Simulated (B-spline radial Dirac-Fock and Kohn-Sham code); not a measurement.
Binding energies of Md⁵⁷⁺

System: mendelevium as Md⁵⁷⁺ in the configuration [Kr] 4d8; nuclear rms radius 5.8921 fm (A = 258).

Level of theory: Dirac-Fock ΔSCF + Breit + QED; a B-spline atomic structure program. Electron correlation is not included. Energies are counted from the vacuum level. Subshells whose hole state is unreliable or did not converge are left out.

All terms are in eV, carry their sign (relaxation lowers the binding energy) and add up to the binding energy; ⟨r⟩ is the mean radius of the orbital in the initial state.

```
subshell  −ε (Koopmans)  relaxation    Gaunt  retardation      QED  binding energy  ⟨r⟩ (bohr)
      1s       149762.7      -78.23  -743.88        72.88  -359.04        148654.4       0.012
      2s        31709.2      -33.16   -97.76         8.13   -63.39         31523.0       0.049
   2p1/2        30760.6      -39.57  -161.38        14.11    -8.26         30565.5       0.039
   2p3/2        24594.6      -31.61   -97.50        24.33    -9.02         24480.8       0.050
      3s        10540.2       -9.76   -21.85         1.97   -15.12         10495.4       0.126
   3p1/2        10112.5      -11.09   -34.66         2.48    -2.47         10066.8       0.118
   3p3/2         8612.9       -8.53   -20.92         5.37    -2.65          8586.2       0.137
      4s         4759.1       -1.70    -7.12         0.76    -4.83          4746.2       0.258
   4p1/2         4558.9       -1.89   -10.89         0.87    -0.76          4546.2       0.253
   4p3/2         4073.3       -1.42    -6.54         1.83    -0.87          4066.3       0.283
      4d         3719.4       -1.56    -3.90         0.64     0.13          3714.7       0.279
```

For the deepest level, K (1s), the Breit terms make up -0.451 % of the binding energy, QED -0.242 % and orbital relaxation -0.053 %.

Spin-orbit splittings: 2p 6084.7 eV, 3p 1480.6 eV, 4p 479.9 eV.

Going to the tabulated ground configuration of the next ion removes an electron from N4,5 (4d), computed at 3714.7 eV. NIST lists 3675 ± 6 eV as the ionisation energy of this species (theoretical), -39.71 eV from the computed value. Where a p, d or f shell is open in either ion the computed value averages over both j values and all terms, while the table refers to the lowest levels; that difference holds spin-orbit splitting (largest in heavy or highly charged ions), term energies where several electrons share open shells, and correlation, and it can reach 10 % or more.
